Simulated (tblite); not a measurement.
Run record: tight-binding relaxation, `C#C[Si@@H]([CH2][GaH2])[SiH2]SC`.

Computed with GFN2-xTB geometry optimisation, gas phase (tblite 0.8.0). Start geometry: from a force field or distance geometry. The input is one job of a driver script: a line of settings, then coordinates in Å.

Command:
```bash
OMP_NUM_THREADS=1 python probes_run.py task.json out
```

Input:
```
{"job": {"kind": "relax", "xc": "GFN2-xTB", "basis": "xTB"}, "charge": 0, "multiplicity": 1}
C     -1.801900    -1.268800     2.536000
C     -1.316800    -1.192400     1.417700
Si    -0.573500    -1.115500    -0.242500
C     -0.861900     0.553300    -1.012300
Ga    -1.950900     1.823300     0.096300
Si     1.510600    -1.807300    -0.258800
S      2.972100    -0.264400    -0.234500
C      2.456500     1.272100     0.534000
H     -2.245100    -1.314200     3.506500
H     -1.356000    -2.098800    -1.052900
H      0.062900     0.883500    -1.490000
H     -1.667100     0.427000    -1.784700
H     -3.510800     1.299000     0.494600
H     -2.341900     3.147900    -0.812700
H      1.811200    -2.737500     0.838800
H      1.698200    -2.546400    -1.523200
H      1.844600     1.860000    -0.198000
H      1.916400     1.156900     1.479800
H      3.343300     1.931500     0.728800
```

Output:
```
step      E/eV     max force
  0    -596.61848    2.625
  1    -596.75816    5.180
  2    -596.90225    2.049
  3    -596.99074    0.959
  4    -597.09541    0.912
  5    -597.17338    1.084
  6    -597.22229    0.568
  7    -597.27512    0.428
  8    -597.31265    0.617
  9    -597.34805    0.643
... (135 lines left out)
145    -597.90963    0.012
146    -597.90965    0.013
147    -597.90967    0.017
148    -597.90970    0.019
149    -597.90973    0.014
150    -597.90977    0.015
151    -597.90980    0.013
152    -597.90982    0.015
153    -597.90984    0.011
154    -597.90986    0.006
```

«max force» is the largest atomic force in eV/Å.

Question: From which step on does the largest force stay under 0.1 eV/Å, and how much energy is left to gain from there?

Answer: From step 107 (0.080 eV/Å), 5.5 meV above the end.

Summary of the converged run: energy lowered by 29.8 kcal/mol over 154 steps; largest atomic force 0.006 eV/Å at the end.

Question: Give the final coordinates.

Answer: 0.846 Å rms from the input after alignment:
```
atom  x, y, z in Å
C1    -1.6896   -0.3282    2.1108
C2    -1.2325   -0.9317    1.1626
Si3   -0.5943   -1.3097   -0.5692
C4    -1.1066    0.3312   -1.4019
Ga5   -1.8662    1.3922    0.1681
Si6    1.6893   -1.7270   -0.4085
S7     2.8383    0.0855   -0.5313
C8     2.0338    1.0643    0.7760
H9    -2.0582    0.0077    3.0458
H10   -1.3955   -2.4677   -1.0020
H11   -0.2588    0.8011   -1.9118
H12   -1.8723    0.1528   -2.1637
H13   -3.4105    1.5490    0.3528
H14   -1.0466    2.4559    0.9785
H15    2.0629   -2.3679    0.8559
H16    2.2354   -2.4944   -1.5184
H17    1.0023    1.2880    0.4959
H18    2.0627    0.5202    1.7156
H19    2.5964    1.9878    0.8680
```

Question: Estimate the wall time. Hardware: one thread of an Arm Neoverse N1, shared host with 64 logical CPUs at a one-minute load of 60.

Answer: About 3.1 s.
Labels such as C1 count atoms from 1, the log's own numbers from 0.
